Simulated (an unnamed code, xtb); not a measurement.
PBE against CCSD(T) for [BHF]+, multiplicity 1. Each level is taken at its own relaxed geometries (xtb for GFN-FF, GFN2-xTB; the unnamed code for the rest; where no basis is named, def2-TZVP; correlated levels with the program's default frozen cores; DFT functionals carry a dispersion term only where D3 is named).

The structure compared is the lowest at CCSD(T) among those that both levels reach and that pass the checks made (modes over 15 cm⁻¹, clear bonding, no singlet with degenerate open orbitals and, where defined, T1 under 0.022 for singlets or 0.03 for open shells and <S²> within 0.1 of the pure value). Its geometry at PBE:

```xyz
3

B      0.0120     0.0000    -0.0009
H      1.1953     0.0000    -0.0953
F     -1.2073     0.0000     0.0963
```
Charge +1, spin multiplicity 1.

| quantity | GFN-FF | GFN2-xTB | HF | PBE | r2SCAN | MP2/6-31G* | MP2 | CCSD(T) |
|---|---|---|---|---|---|---|---|---|
| mean B–H bond (Å) | 1.266 | 1.174 | 1.169 | 1.187 | 1.178 | 1.176 | 1.176 | ___ |
| mean F–B bond (Å) | 1.284 | 1.198 | 1.201 | 1.223 | 1.216 | 1.228 | 1.218 | ___ |
| highest mode (cm⁻¹) | - | 2616 | 2958 | 2778 | 2848 | 2955 | 2895 | ___ |
| harmonic zero-point energy (kcal/mol) | - | 8.00 | 8.96 | 8.29 | 8.51 | 8.73 | 8.63 | ___ |

Estimate the withheld CCSD(T) values from the levels shown.


- mean B–H bond (Å), CCSD(T): 1.179
- mean F–B bond (Å), CCSD(T): 1.218
- highest mode (cm⁻¹), CCSD(T): 2854
- harmonic zero-point energy (kcal/mol), CCSD(T): 8.54

PBE − CCSD(T): mean B–H bond (Å) +0.008; mean F–B bond (Å) +0.005; highest mode (cm⁻¹) -76; harmonic zero-point energy (kcal/mol) -0.25.

A dash: that level gave no like point that passes the checks, or, for GFN-FF, its modes and saddle points are not compared.

The ab initio and DFT runs are restricted. Only some starts were tried; other isomers or loose complexes may lie lower. Modes are matched by rank, not by symmetry. 

CCSD(T) is a level with limits of its own, so these are differences from it and not errors. Differences are taken before rounding.
GFN-FF builds its bonding topology from the geometry at which each relaxation starts.
Bonds are judged by distance (1.2 times the sum of covalent radii, 1.32 for bridging hydrogen, 1.5 where pieces are held stiffly; atoms across a flat four-ring of two O, N, S or halogen bridges, and doubly bridged s-block atoms, are not joined).
